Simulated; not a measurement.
`B[Se]CC` + `BN[SiH2]C` → `B[Se][SiH2]C` + `BNCC`  (redistribution)

Calculated with an electronic-structure code (gas phase, PBE0-D4/def2-TZVP geometries, no zero-point term in ΔE). CCSD(T)/CBS adds triple-zeta CCSD(T) − MP2 to the extrapolated MP2 energy (def2 sets, frozen cores). This one scheme is used for every species. DFT in def2-TZVPP. B3LYP here is the variant with VWN-RPA as its local correlation; programs differ in this. For Se outer-core shells are correlated without core-valence functions, which leaves a few kJ/mol of doubt a bond. Scalar relativity is left out up to krypton. One conformer a species, not always the lowest.

```
             level  ΔE (kJ/mol)  difference from CCSD(T)/CBS
            PBE-D4          0.1                         -8.6
         r2SCAN-D4          5.9                         -2.8
           PBE0-D4         -0.1                         -8.8
          B3LYP-D4          7.7                         -1.0
           ωB97X-V          5.7                         -3.0
           ωB97M-V          7.6                         -1.1
            B2PLYP         10.3                          1.6
               PBE          0.2                         -8.5
            r2SCAN          5.9                         -2.8
              PBE0          0.1                         -8.6
             B3LYP          7.9                         -0.8
     HF/def2-TZVPP          8.8                          0.1
    MP2/def2-TZVPP         13.0                          4.3
SCS-MP2/def2-TZVPP         13.8                          5.1
   CCSD/def2-TZVPP         11.1                          2.4
CCSD(T)/def2-TZVPP         11.3                          2.6
     HF/def2-QZVPP          9.6                          0.9
    MP2/def2-QZVPP         11.8                          3.1
SCS-MP2/def2-QZVPP         12.9                          4.2
      HF/CBS(def2)          9.7                          1.0
     MP2/CBS(def2)         10.4                          1.7
    CCSD/CBS(def2)          8.5                         -0.2
       CCSD(T)/CBS          8.7                            0
```

Largest T1 diagnostic among the species: 0.012.

CCSD(T)/CBS has its own doubt, a few kJ/mol and more with outer-core shells, so smaller differences from it don't rank the levels.

Wall-clock times of runs on species here (11 to 12 atoms): PBE-D4/def2-TZVPP single point (4 runs), 2.2 to 4.6 s each on 2 to 4 threads; B3LYP-D4/def2-TZVPP single point (4 runs), 4 to 7.5 s each on 2 to 4 threads; wB97X-V/def2-TZVPP single point (4 runs), 7 to 11 s each on 2 to 4 threads; CCSD(T)/def2-QZVPP single point, 17 s on one NVIDIA H100 GPU, with 2 threads; PBE0-D4/def2-TZVP relaxation (4 runs), 28 s to 1.9 min each on 2 to 4 threads; PBE0-D4/def2-TZVP vibrational analysis (2 runs), 2.9 to 3.8 min each on 2 threads. The processor was Arm Neoverse V2 (where recorded). Some hosts and some GPUs were shared, and the program was a development build.
